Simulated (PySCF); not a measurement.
PySCF (NMR shieldings with GIAOs, density fitting), isolated neutral molecules in closed-shell states, PBE0-D3(BJ)/def2-SVP geometries kept fixed through all settings. All basis functions are spherical. Starting from PBE0/pcSseg-2, one thing was changed at a time: the basis to cc-pVDZ, the basis to 6-311+G(2d,p), the basis to IGLO-III.

Changes against PBE0/pcSseg-2 in 5 molecules:

| molecule | changed to | HOMO energy (eV) | mean 1H shielding (ppm) |
| --- | --- | --- | --- |
| COCC(F)(F)F | cc-pVDZ | +0.32 | +0.30 |
| COCC(F)(F)F | 6-311+G(2d,p) | 0.00 | +0.25 |
| COCC(F)(F)F | IGLO-III | +0.03 | +0.10 |
| O[SiH2]N([SiH3])[SiH3] | cc-pVDZ | +0.24 | +0.17 |
| O[SiH2]N([SiH3])[SiH3] | 6-311+G(2d,p) | +0.05 | +0.12 |
| O[SiH2]N([SiH3])[SiH3] | IGLO-III | +0.05 | +0.04 |
| CC#CC[SiH3] | cc-pVDZ | +0.14 | +0.17 |
| CC#CC[SiH3] | 6-311+G(2d,p) | 0.00 | +0.20 |
| CC#CC[SiH3] | IGLO-III | 0.00 | +0.08 |
| N[SiH2][SiH2]O[SiH3] | cc-pVDZ | +0.27 | +0.19 |
| N[SiH2][SiH2]O[SiH3] | 6-311+G(2d,p) | 0.00 | +0.14 |
| N[SiH2][SiH2]O[SiH3] | IGLO-III | +0.01 | +0.07 |
| BCBF | cc-pVDZ | +0.14 | -0.03 |
| BCBF | 6-311+G(2d,p) | -0.02 | +0.18 |
| BCBF | IGLO-III | 0.00 | +0.06 |

For `CO[C@H](F)C(F)F` the PBE0/pcSseg-2 run gave HOMO energy -8.83 eV, mean 1H shielding 27.02 ppm. The changed runs lost their labels:

```csv
run,HOMO energy (eV),mean 1H shielding (ppm)
A,-8.80,27.11
B,-8.52,27.26
C,-8.83,27.25
```

Which run belongs to which change?

A: IGLO-III; B: cc-pVDZ; C: 6-311+G(2d,p).

```csv
run,"change of HOMO energy (eV), here / mean of the others","change of mean 1H shielding (ppm), here / mean of the others",next best match
A,+0.03 / +0.02,+0.09 / +0.07,"6-311+G(2d,p)"
B,+0.31 / +0.22,+0.24 / +0.16,"6-311+G(2d,p)"
C,0.00 / +0.01,+0.23 / +0.18,IGLO-III
```

Each run is given to the change whose mean effect on the other molecules lies nearest, every quantity measured in units of its scatter between molecules.

Would one quantity have been enough? Give each run to the change with the nearest mean effect on that quantity alone.

HOMO energy: 3 of 3 runs rightly; mean 1H shielding: 2 of 3 runs rightly.

Only sets that this rule tells apart clearly are shown.

Wall times with 9 to 14 atoms in the input: PBE0/cc-pVDZ NMR shielding (6 runs), 4.4 to 23 s each; PBE0/6-311+G(2d,p) NMR shielding (6 runs), 7.9 to 50 s each; PBE0/IGLO-III NMR shielding (6 runs), 12 to 73 s each; PBE0/pcSseg-2 NMR shielding (6 runs), 13 to 97 s each. They ran on one thread of various Arm Neoverse processors (where recorded). Each time covers all that its run computed. Some hosts were shared with other jobs, which can slow a run.
